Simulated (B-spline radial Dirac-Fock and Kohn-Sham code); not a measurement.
## Electron momentum distribution of Po⁶²⁺: Compton profiles

System: Po⁶²⁺ in the configuration 1s2 2s2 2p6 3s2 3p6 3d4.

The computed values come from a radial finite-basis atomic code: the impulse approximation on Dirac-Fock orbitals of the configuration average with a finite nucleus. pz is in atomic units of momentum; subshell profiles are per electron, for a selection of subshells; open shells are spread over both j values by their weights.

```csv
pz,J total,J 1s1/2,J 3d3/2,J 3d5/2
0,0.6300,0.00852,0.0253,0.0259
0.8,0.6284,0.00852,0.0253,0.0259
1,0.6274,0.00852,0.0253,0.0259
1.2,0.6263,0.00852,0.0253,0.0259
1.4,0.6249,0.00852,0.0253,0.0259
1.6,0.6234,0.00851,0.0253,0.0259
1.8,0.6216,0.00851,0.0253,0.0259
2,0.6197,0.00851,0.0253,0.0259
2.5,0.6138,0.00850,0.0253,0.0259
3,0.6067,0.00849,0.0253,0.0259
4,0.5888,0.00847,0.0253,0.0259
5,0.5662,0.00845,0.0253,0.0259
7,0.5093,0.00838,0.0250,0.0256
10,0.4088,0.00823,0.0235,0.0239
15,0.2612,0.00789,0.0176,0.0175
20,0.1705,0.00745,0.0105,0.0101
30,0.08342,0.00636,0.00262,0.00237
40,0.04396,0.00520,0.000605,0.000513
60,0.01520,0.00317,4.44e-05,3.30e-05
100,0.003421,0.00108,< 1e-6,< 1e-6
```

J(0) = 0.6300. The 3p3/2 subshell gives the largest part, 25 %.

Mean momentum ⟨p⟩ by subshell (a.u.): 1s1/2 94.4, 2s1/2 33.9, 2p1/2 44.2, 2p3/2 37.5, 3s1/2 18.1, 3p1/2 21.4, 3p3/2 19.5, 3d3/2 23.2, 3d5/2 22.6.
